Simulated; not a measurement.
`[CH3][GeH2][C]#CF` and `[CH3][GeH2][C]#C[SiH](C)F` differ in one atom or group.

PBE0-D4/def2-TZVP geometries, multiplicity 1.

Scalar relativity is left out up to krypton.

```tsv
property	`[CH3][GeH2][C]#CF`
HOMO–LUMO gap (PBE/def2-TZVPP) / eV	6.24
size of the dipole moment (ωB97M-V/def2-TZVPP) / D	1.07
LUMO energy (ωB97M-V/def2-TZVPP) / eV	2.17
HOMO energy (B3LYP/def2-TZVPP) / eV	-7.64
HOMO energy (ωB97M-V/def2-TZVPP) / eV	-10.12
HOMO energy (PBE0/def2-TZVPP) / eV	-7.88
```

(1) What does the change do to each property? (An estimate is asked.)

Results:

(1) The program gave:
```json
{"property": "HOMO–LUMO gap (PBE/def2-TZVPP) / eV", "`[CH3][GeH2][C]#C[SiH](C)F`": "5.28", "shift": "-0.96"}
{"property": "size of the dipole moment (ωB97M-V/def2-TZVPP) / D", "`[CH3][GeH2][C]#C[SiH](C)F`": "2.60", "shift": "1.53"}
{"property": "LUMO energy (ωB97M-V/def2-TZVPP) / eV", "`[CH3][GeH2][C]#C[SiH](C)F`": "1.33", "shift": "-0.84"}
{"property": "HOMO energy (B3LYP/def2-TZVPP) / eV", "`[CH3][GeH2][C]#C[SiH](C)F`": "-7.75", "shift": "-0.11"}
{"property": "HOMO energy (ωB97M-V/def2-TZVPP) / eV", "`[CH3][GeH2][C]#C[SiH](C)F`": "-10.18", "shift": "-0.06"}
{"property": "HOMO energy (PBE0/def2-TZVPP) / eV", "`[CH3][GeH2][C]#C[SiH](C)F`": "-7.99", "shift": "-0.11"}
```

With PBE0 the HOMO falls by 0.11 eV and the LUMO falls by 1.12 eV, so the gap narrows by about 1.01 eV. PBE moves the HOMO by -0.20 eV and ωB97M-V by -0.06 eV. Dipoles are sizes alone; their direction can turn.

B3LYP here is the variant with VWN-RPA as its local correlation; programs differ in this.

Positive LUMOs are unbound, so they and the gaps depend on the basis.

Wall times of runs on species here (10 to 16 atoms): PBE0-D4/def2-TZVPP single point (2 runs), 1.6 to 8.1 s each on 3 to 4 threads, plus one NVIDIA H100 GPU for one of the runs; PBE0-D4/def2-TZVP vibrational analysis (2 runs), 80 s to 5.2 min each on 3 to 4 threads, plus one NVIDIA H100 GPU for one of the runs. The processor was Intel Xeon 6975P-C (where recorded). Some hosts and some GPUs were shared, and the program was a development build.
